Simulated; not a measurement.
# Nudged elastic band run: CH$_{6}$GaNSSi

The input (input.yaml):

```yaml
crystal:
  periodic: [false, false, false]
  atoms:
    - { symbol: Ga, position_ang: [-0.511288, 0.292847, 1.900591] }
    - { symbol: "N", position_ang: [-0.045914, -0.020414, 0.169751] }
    - { symbol: C, position_ang: [0.04011, -1.300685, -0.508499] }
    - { symbol: S, position_ang: [0.551352, -0.826054, -2.23304] }
    - { symbol: Si, position_ang: [0.408048, 1.027985, -1.159894] }
    - { symbol: H, position_ang: [-0.502074, 1.803634, 2.292816] }
    - { symbol: H, position_ang: [-0.86069, -0.952151, 2.775161] }
    - { symbol: H, position_ang: [-0.929321, -1.84966, -0.55449] }
    - { symbol: H, position_ang: [0.808258, -1.984757, -0.078061] }
    - { symbol: H, position_ang: [1.689476, 1.806728, -0.980273] }
    - { symbol: H, position_ang: [-0.647968, 2.002526, -1.624063] }
basis:
  gaussian: { orbitals: def2-SVP }
hamiltonian:
  xc: lda
neb:
  order_check: false
  images: 4
  f_tol: 0.03
  max_iterations: 60
  climbing: false
  final_atoms:
    - { symbol: Ga, position_ang: [-0.42708674, 0.36083079, 2.01910785] }
    - { symbol: "N", position_ang: [-0.32538237, 0.28593796, 0.20580492] }
    - { symbol: C, position_ang: [0.0278311, -0.84706547, -0.54932995] }
    - { symbol: S, position_ang: [1.22548572, -0.22391495, -1.85180721] }
    - { symbol: Si, position_ang: [-0.28495624, 1.65923213, -0.99699016] }
    - { symbol: H, position_ang: [-0.75943502, 1.75981672, 2.61604797] }
    - { symbol: H, position_ang: [-0.18327933, -1.00489516, 2.74300156] }
    - { symbol: H, position_ang: [-0.79884025, -1.23641876, -1.19931685] }
    - { symbol: H, position_ang: [0.48354731, -1.69553411, 0.01421366] }
    - { symbol: H, position_ang: [2.25373079, 0.01572838, -0.97447335] }
    - { symbol: H, position_ang: [-1.21162596, 0.92628148, -2.02625945] }
  initial_path:
    images:
      - { positions_ang: [[-0.511288, 0.292847, 1.900591], [-0.045914, -0.020414, 0.169751], [0.04011, -1.300685, -0.508499], [0.551352, -0.826054, -2.23304], [0.408048, 1.027985, -1.159894], [-0.502074, 1.803634, 2.292816], [-0.86069, -0.952151, 2.775161], [-0.929321, -1.84966, -0.55449], [0.808258, -1.984757, -0.078061], [1.689476, 1.806728, -0.980273], [-0.647968, 2.002526, -1.624063]] }
      - { positions_ang: [[-0.56426125, 0.26861664, 1.93188719], [-0.03218904, 0.07066756, 0.20045643], [0.08413533, -1.21439786, -0.46862528], [0.61005845, -0.72774844, -2.16895141], [0.42448347, 1.13102274, -1.10906051], [-0.6195454, 1.71643365, 2.46570372], [-0.91352438, -1.03305475, 2.7038659], [-0.87084662, -1.77204646, -0.52500252], [0.85251515, -1.87556415, -0.02353123], [1.67557029, 1.39453141, -1.40975297], [-0.64640699, 2.04153867, -1.59699033]] }
      - { positions_ang: [[-0.6172345, 0.24438628, 1.96318338], [-0.01846409, 0.16174912, 0.23116186], [0.12816066, -1.12811072, -0.42875156], [0.6687649, -0.62944289, -2.10486282], [0.44091894, 1.23406047, -1.05822702], [-0.73701679, 1.62923329, 2.63859145], [-0.96635876, -1.11395849, 2.63257081], [-0.81237225, -1.69443292, -0.49551503], [0.8967723, -1.7663713, 0.03099854], [1.66166458, 0.98233481, -1.83923294], [-0.64484598, 2.08055135, -1.56991767]] }
      - { positions_ang: [[-0.60039425, 0.25798303, 1.98688675], [-0.07435776, 0.22301951, 0.23837264], [0.12570488, -1.03738681, -0.43691775], [0.80359164, -0.50901508, -2.02861626], [0.30231809, 1.3603099, -1.02564625], [-0.788489, 1.62046984, 2.70323784], [-0.83087663, -1.12450732, 2.62613892], [-0.7862761, -1.57178468, -0.6244804], [0.83183016, -1.70852672, 0.04945348], [1.77451554, 0.62413489, -1.83807301], [-0.75757757, 1.86530244, -1.65035696]] }
      - { positions_ang: [[-0.5137405, 0.30940691, 2.0029973], [-0.19987007, 0.25447874, 0.22208878], [0.07676799, -0.94222614, -0.49312385], [1.01453868, -0.36646501, -1.94021173], [0.00868093, 1.50977101, -1.01131821], [-0.77396201, 1.69014328, 2.65964291], [-0.50707798, -1.06470124, 2.68457024], [-0.79255818, -1.40410172, -0.91189863], [0.65768873, -1.70203042, 0.03183357], [2.01412317, 0.31993163, -1.40627318], [-0.98460177, 1.39579196, -1.8383082]] }
      - { positions_ang: [[-0.42708674, 0.36083079, 2.01910785], [-0.32538237, 0.28593796, 0.20580492], [0.0278311, -0.84706547, -0.54932995], [1.22548572, -0.22391495, -1.85180721], [-0.28495624, 1.65923213, -0.99699016], [-0.75943502, 1.75981672, 2.61604797], [-0.18327933, -1.00489516, 2.74300156], [-0.79884025, -1.23641876, -1.19931685], [0.48354731, -1.69553411, 0.01421366], [2.25373079, 0.01572838, -0.97447335], [-1.21162596, 0.92628148, -2.02625945]] }
```

Command:

```bash
$ dft run input.yaml --threads 2 --pin off --max-ram 3072MiB --backend cpu --events-out ev --progress --plain --runs-dir out
```

Output, in part (warnings, iteration lines, the closing report on the highest movable image, with atoms numbered from 0):

```
NEB end point (image 0): max|allowed force component| = 1.606e-2 eV/Å (the criterion of neb.relax_end_points is 1.000e-2)
NEB end point (image 5): max|allowed force component| = 1.486e-2 eV/Å (the criterion of neb.relax_end_points is 1.000e-2)
NEB iter   1: max|band force component| = 4.816e0 eV/Å  barrier→ = 3.5295 eV  barrier← = 2.0692 eV  Δτ_max = 0.1985 Å  (182 SCF iters)
NEB iter   2: max|band force component| = 2.047e0 eV/Å  barrier→ = 2.5520 eV  barrier← = 1.0917 eV  Δτ_max = 0.1981 Å  (129 SCF iters)
NEB iter   3: max|band force component| = 7.472e-1 eV/Å  barrier→ = 2.1689 eV  barrier← = 0.7086 eV  Δτ_max = 0.1766 Å  (129 SCF iters)
NEB iter   4: max|band force component| = 4.262e-1 eV/Å  barrier→ = 2.0559 eV  barrier← = 0.5956 eV  Δτ_max = 0.1057 Å  (121 SCF iters)
NEB iter   5: max|band force component| = 3.638e-1 eV/Å  barrier→ = 2.0420 eV  barrier← = 0.5817 eV  Δτ_max = 0.1015 Å  (124 SCF iters)
NEB iter   6: max|band force component| = 2.032e-1 eV/Å  barrier→ = 2.0185 eV  barrier← = 0.5582 eV  Δτ_max = 0.0509 Å  (124 SCF iters)
NEB iter   7: max|band force component| = 7.610e-2 eV/Å  barrier→ = 2.0173 eV  barrier← = 0.5570 eV  Δτ_max = 0.0725 Å  (125 SCF iters)
NEB iter   8: max|band force component| = 1.067e-1 eV/Å  barrier→ = 2.0171 eV  barrier← = 0.5569 eV  Δτ_max = 0.0362 Å  (124 SCF iters)
NEB iter   9: max|band force component| = 8.171e-2 eV/Å  barrier→ = 2.0207 eV  barrier← = 0.5605 eV  Δτ_max = 0.0303 Å  (127 SCF iters)
NEB iter  10: max|band force component| = 6.773e-2 eV/Å  barrier→ = 2.0184 eV  barrier← = 0.5581 eV  Δτ_max = 0.0089 Å  (127 SCF iters)
NEB iter  11: max|band force component| = 2.682e-2 eV/Å  barrier→ = 2.0223 eV  barrier← = 0.5620 eV  Δτ_max = 0.0000 Å  (257 SCF iters)
Total energy: -73525.74015020 eV, -2702.0211129832 hartree
Atom 0 at    -0.451884     0.256790     2.001832 Å, force     0.014088    -0.004410    -0.009977 eV/Å
Atom 1 at    -0.172210     0.135478     0.210216 Å, force    -0.015328     0.047029     0.033521 eV/Å
Atom 2 at     0.056755    -1.028110    -0.555457 Å, force     0.029581     0.085562    -0.006908 eV/Å
Atom 3 at     1.117397    -0.492187    -2.011445 Å, force     0.075731     0.132712     0.039455 eV/Å
Atom 4 at     0.156473     1.593313    -0.828658 Å, force    -0.118283     0.261881     0.124855 eV/Å
Atom 5 at    -0.549287     1.740212     2.475910 Å, force    -0.003194    -0.000342     0.021249 eV/Å
Atom 6 at    -0.582506    -1.074269     2.806534 Å, force     0.010529    -0.000155    -0.008291 eV/Å
Atom 7 at    -0.853023    -1.456163    -1.054930 Å, force     0.049550     0.089083    -0.074347 eV/Å
Atom 8 at     0.558909    -1.859751    -0.003976 Å, force    -0.002371     0.051900    -0.028576 eV/Å
Atom 9 at     1.780678     0.532639    -1.260135 Å, force     0.086532    -0.474283    -0.055879 eV/Å
Atom 10 at    -1.061312     1.652047    -1.779893 Å, force    -0.126835    -0.188976    -0.035103 eV/Å
Dipole moment:     0.040130    -0.408583     0.035485 e Å
```

The run converged. Neighbouring images differ by up to 1.6 eV, so the band resolves the path poorly. No image climbed, so the highest image needn't sit at the top of the path. The orbitals stay closed-shell, which can raise the energy where a bond breaks towards radicals; this wasn't checked here.

Final band (atoms are numbered from 1 in the order of the input):

```csv
image,path coordinate (Å),energy (kcal/mol),Si5–H10 (Å),S4–H10 (Å)
0,0.00,0.0,1.51,3.13
1,0.73,6.5,1.49,2.76
2,1.46,42.7,1.53,2.07
3,2.19,46.6,1.99,1.43
4,2.92,36.7,2.68,1.37
5,3.65,33.7,3.02,1.37
```

Run time: 77 s on 2 threads of Arm Neoverse V2, with other jobs on the host, peak memory 0.18 GiB.
